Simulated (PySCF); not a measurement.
B(H)3(HNMe2) (C₂H₁₀BN), SMILES B.CNC (of its parts, which are bonded in the computed structure), neutral, multiplicity 1. The structure is a stationary point at PBE0-D3(BJ)/def2-SVP. The isomer is the one that the SMILES or the coordinates give; other isomers of the formula were not compared.

The numbers are results of PBE0-D3(BJ)/def2-SVP run with PySCF 2.14.0, not measurements.

Harmonic wavenumbers (cm⁻¹): 182, 252, 259, 345, 372, 423, 686, 877, 911, 966, 1038, 1074, 1133, 1150, 1156, 1169, 1211, 1253, 1283, 1416, 1432, 1447, 1466, 1471, 1476, 1485, 2412, 2491, 2495, 3062, 3066, 3172, 3173, 3205, 3205, 3531. Rotational constants (GHz): 8.185, 7.763, 4.650; symmetry number 1.

Problem. Work out the zero-point energy and the ideal-gas rigid-rotor harmonic-oscillator thermochemistry at 298.15 K and 1 atm.

Solution. ZPE = ½ Σ hcν = ½ × 55746 cm⁻¹ = 79.69 kcal/mol. H − E(el) = 83.97 kcal/mol. Entropy in cal/(mol K): translation 38.14, rotation 24.50, vibration 10.10, total 72.74. G − E(el) = 62.28 kcal/mol. Cp = 22.89 cal/(mol K).
